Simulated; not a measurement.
The protactinium ion Pa28+, 63 electrons, occupied as [Kr] 4d10 4f13.5 5s2 5p1 5d0.5 (fractional occupations, a model configuration).

All-electron calculation, scalar-relativistic Kohn-Sham, exchange-only r2SCAN, spin-unpolarised, spherical densities, finite nucleus; meta-GGA in the generalised Kohn-Sham scheme; Fermi nuclear charge, rms radius 5.6995 fm. Program: a radial shooting solver on a logarithmic mesh with Libxc functionals.

Energy parts (eV):
| part | energy |
|---|---|
| total | -730564.39 |
| kinetic | 855922.16 |
| electron-nucleus | -1796707.22 |
| Hartree | 221881.65 |
| exchange | -11660.98 |

Orbitals (lengths in bohr, moments of r in powers of bohr; r(max) is where P^2 peaks; r(90%) holds 90 % of the orbital's charge):
1s: occ. 2; eigenvalue (eV) -113808.5; r(max) 0.008288; <1/r> 120.2; r(90%) 0.0257
2s: occ. 2; eigenvalue (eV) -21860.41; r(max) 0.04910; <1/r> 28.36; r(90%) 0.0910
2p: occ. 6; eigenvalue (eV) -18366.37; r(max) 0.04183; <1/r> 23.83; r(90%) 0.0885
3s: occ. 2; eigenvalue (eV) -6077.858; r(max) 0.1387; <1/r> 10.49; r(90%) 0.220
3p: occ. 6; eigenvalue (eV) -5100.368; r(max) 0.1412; <1/r> 9.207; r(90%) 0.230
3d: occ. 10; eigenvalue (eV) -4236.061; r(max) 0.1155; <1/r> 8.545; r(90%) 0.216
4s: occ. 2; eigenvalue (eV) -2087.842; r(max) 0.3083; <1/r> 4.599; r(90%) 0.461
4p: occ. 6; eigenvalue (eV) -1763.578; r(max) 0.3282; <1/r> 4.079; r(90%) 0.498
4d: occ. 10; eigenvalue (eV) -1430.973; r(max) 0.3304; <1/r> 3.705; r(90%) 0.525
4f: occ. 13.5; eigenvalue (eV) -1079.549; r(max) 0.2860; <1/r> 3.389; r(90%) 0.533
5s: occ. 2; eigenvalue (eV) -957.7989; r(max) 0.6177; <1/r> 2.257; r(90%) 0.876
5p: occ. 1; eigenvalue (eV) -841.1623; r(max) 0.6701; <1/r> 2.032; r(90%) 0.950
5d: occ. 0.5; eigenvalue (eV) -712.2600; r(max) 0.7214; <1/r> 1.837; r(90%) 1.03

The highest occupied level is 5d at -712.26 eV. The electron density at the nucleus is 6.298e+06 e/bohr^3 (large components only).

Time and hardware: the calculation behind this needed 0.12 s (wall time) on one thread (processor not recorded).
